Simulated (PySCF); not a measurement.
Species: Fe(TeMe2)(CO)4, C₆H₆FeO₄Te (singlet state).
Bonds: Fe1–Te2, Fe1–C11, Fe1–C13, Fe1–C15, Fe1–C17, Te2–C3, Te2–C4, C11–O12, C13–O14, C15–O16, C17–O18. Hydrogens: H5, H6, H7 on C3; H8, H9, H10 on C4.

Computed by this run: PBE0-D3(BJ)/def2-SVP geometry optimisation, gas phase, def2 core potentials past Kr in PySCF 2.14.0; density fitting, grid level 1; the optimiser is geomeTRIC in internal coordinates, started from a GFN2-xTB structure with every atom displaced at random (about 0.03 Å).

Step 0: E = -56151.8742 eV
```
atom  x, y, z in Å  |  force x, y, z in eV/Å
Fe1     0.4879    0.5611   -1.2404   -4.851   3.415  -0.839
Te2     0.2975    0.5151    1.2513    1.644  -0.059   0.204
C3      0.7983   -1.5064    1.7409    3.025   0.373   0.381
C4     -1.6659    0.1723    1.7088   -3.268   0.163   1.770
H5      0.2645   -2.2155    1.1414   -0.652  -0.513  -0.541
H6      0.6727   -1.6600    2.8181   -0.304  -0.040   0.069
H7      1.9416   -1.6403    1.5474   -1.868   0.287   0.122
H8     -2.0870   -0.6467    1.1057    0.185  -0.101   0.048
H9     -1.8800   -0.0447    2.8349    0.802   0.158  -1.740
H10    -2.3390    1.0541    1.5114    0.804  -0.396  -0.104
C11     0.4341    0.6437   -2.9790    0.962  -0.466  -1.959
O12     0.4909    0.6501   -4.1343   -0.405   0.148   1.481
C13     2.1308    0.6489   -1.1974    6.658  -0.896   0.893
O14     3.3142    0.6040   -1.1066   -3.093   0.426  -0.426
C15    -0.3697    2.2153   -1.2086   -1.853   4.766   0.596
O16    -0.8692    3.3193   -1.1738    2.534  -5.801  -0.297
C17    -0.5147   -0.8312   -1.3004   -1.802  -4.112   0.648
O18    -1.1632   -1.8220   -1.2416    1.483   2.648  -0.307
```

Step 1: E = -56152.9091 eV
```
atom  x, y, z in Å  |  force x, y, z in eV/Å
Fe1     0.4398    0.6153   -1.2596   -1.698   0.787   0.247
Te2     0.3444    0.5234    1.2566   -0.351   0.095   0.248
C3      0.8947   -1.4921    1.6949    0.187  -0.117   0.094
C4     -1.7387    0.1792    1.6882   -0.468   0.038   0.020
H5      0.3203   -2.1809    1.0617   -0.063   0.034   0.082
H6      0.7504   -1.6822    2.7672   -0.150  -0.031  -0.053
H7      1.9627   -1.5955    1.4710    0.081   0.050  -0.112
H8     -2.1455   -0.6362    1.0718    0.245  -0.006  -0.051
H9     -1.8877   -0.0603    2.7479    0.252  -0.086   0.118
H10    -2.3380    1.0806    1.4871    0.297   0.104  -0.154
C11     0.4389    0.6445   -3.0154    0.477  -0.185  -0.062
O12     0.4651    0.6460   -4.1599   -0.147   0.049   0.016
C13     2.1608    0.5867   -1.0856    1.596  -0.231  -0.163
O14     3.3099    0.5248   -0.9491   -0.618   0.101  -0.050
C15    -0.3879    2.2187   -1.2037    0.518  -0.354   0.029
O16    -0.8742    3.2565   -1.1783   -0.171   0.082  -0.011
C17    -0.5610   -0.8291   -1.2083   -0.184  -0.704  -0.145
O18    -1.2102   -1.7826   -1.1085    0.194   0.374  -0.053
```

Step 2: E = -56152.9916 eV
```
atom  x, y, z in Å  |  force x, y, z in eV/Å
Fe1     0.4181    0.6060   -1.2423   -0.474   0.071  -0.274
Te2     0.3155    0.5381    1.2985    0.110  -0.014  -0.114
C3      0.8905   -1.4749    1.7524   -0.152  -0.028   0.020
C4     -1.7546    0.1941    1.7073   -0.098  -0.072  -0.102
H5      0.3066   -2.1628    1.1243    0.031   0.043   0.052
H6      0.7249   -1.6648    2.8211   -0.017  -0.026  -0.017
H7      1.9546   -1.5648    1.5178    0.147  -0.017  -0.055
H8     -2.1155   -0.6338    1.0825    0.030   0.025  -0.012
H9     -1.8740   -0.0414    2.7689   -0.007  -0.024   0.137
H10    -2.3062    1.1110    1.4666    0.018   0.045  -0.039
C11     0.4559    0.6552   -3.0002    0.057   0.092   0.199
O12     0.4710    0.6828   -4.1433   -0.001  -0.020  -0.143
C13     2.1772    0.5607   -1.1472    0.143  -0.090   0.212
O14     3.3229    0.5090   -1.0639    0.121   0.026  -0.070
C15    -0.3916    2.1876   -1.1484    0.519  -0.739  -0.065
O16    -0.8962    3.2108   -1.1031   -0.459   0.801   0.040
C17    -0.5581   -0.8693   -1.3132    0.146   0.075   0.296
O18    -1.1973   -1.8265   -1.3001   -0.113  -0.146  -0.064
```

Step 3: E = -56153.0088 eV
```
atom  x, y, z in Å  |  force x, y, z in eV/Å
Fe1     0.4056    0.6262   -1.2304   -0.112  -0.108  -0.065
Te2     0.3147    0.5357    1.3015    0.111   0.036   0.000
C3      0.8947   -1.4860    1.7273    0.016   0.026  -0.039
C4     -1.7569    0.1816    1.6912   -0.015  -0.044   0.055
H5      0.3075   -2.1614    1.0921    0.010   0.002   0.004
H6      0.7265   -1.6965    2.7913    0.017   0.003   0.003
H7      1.9628   -1.5716    1.4833   -0.040  -0.009   0.013
H8     -2.1002   -0.6384    1.0481   -0.024   0.010   0.013
H9     -1.8798   -0.0673    2.7545   -0.042   0.027  -0.047
H10    -2.2937    1.1070    1.4468   -0.030  -0.004   0.009
C11     0.4556    0.6502   -2.9873   -0.043   0.003   0.062
O12     0.4720    0.6595   -4.1316    0.027  -0.004  -0.041
C13     2.1746    0.5677   -1.1202   -0.049  -0.021   0.066
O14     3.3201    0.5168   -1.0406    0.094   0.003  -0.031
C15    -0.3858    2.2152   -1.1768    0.025   0.062   0.036
O16    -0.8966    3.2456   -1.1575    0.002  -0.039  -0.004
C17    -0.5688   -0.8555   -1.2304    0.136   0.207  -0.045
O18    -1.2086   -1.8118   -1.1837   -0.084  -0.150   0.007
```

Task: Estimate the geometry and energy of step 4. (The exact step hangs on the optimiser's Hessian estimate; all steps are aligned on step 3, rigid shifts and turns removed.)

Result: E = -56153.0114 eV, largest force 0.120 eV/Å
```
atom  x, y, z in Å  |  force x, y, z in eV/Å
Fe1     0.4016    0.6176   -1.2346   -0.050  -0.023   0.009
Te2     0.3167    0.5393    1.2974   -0.032  -0.005   0.018
C3      0.9011   -1.4786    1.7270    0.009   0.010  -0.010
C4     -1.7616    0.1860    1.6964    0.028  -0.001   0.012
H5      0.3121   -2.1576    1.0981   -0.003  -0.005  -0.005
H6      0.7407   -1.6856    2.7928    0.010   0.000   0.004
H7      1.9672   -1.5651    1.4778   -0.017  -0.002   0.003
H8     -2.1096   -0.6374    1.0605    0.001  -0.005  -0.005
H9     -1.8894   -0.0532    2.7603   -0.007   0.013  -0.010
H10    -2.3012    1.1087    1.4462    0.000  -0.001  -0.002
C11     0.4551    0.6498   -2.9904   -0.016   0.018   0.000
O12     0.4784    0.6634   -4.1349    0.014  -0.004   0.006
C13     2.1714    0.5576   -1.1148    0.038  -0.033   0.005
O14     3.3179    0.5075   -1.0367   -0.019   0.007  -0.017
C15    -0.3837    2.2098   -1.1642   -0.033   0.111  -0.028
O16    -0.8943    3.2408   -1.1345    0.049  -0.109   0.006
C17    -0.5703   -0.8631   -1.2516    0.012   0.018   0.014
O18    -1.2084   -1.8230   -1.2170    0.018   0.011  -0.001
```

The energy changes by -0.0026 eV. The first-order estimate −F·Δx gives -0.0050 eV and the mean of the old and new forces, exact on a quadratic surface, -0.0024 eV. The step makes an angle of 80° with the force vector and moves no atom by more than 0.035 Å.

What follows is the cost of the whole optimisation. Hardware: one thread of an Arm Neoverse V2, shared host. Cost: 7.8 min of wall time, 1.4 GiB resident at most.
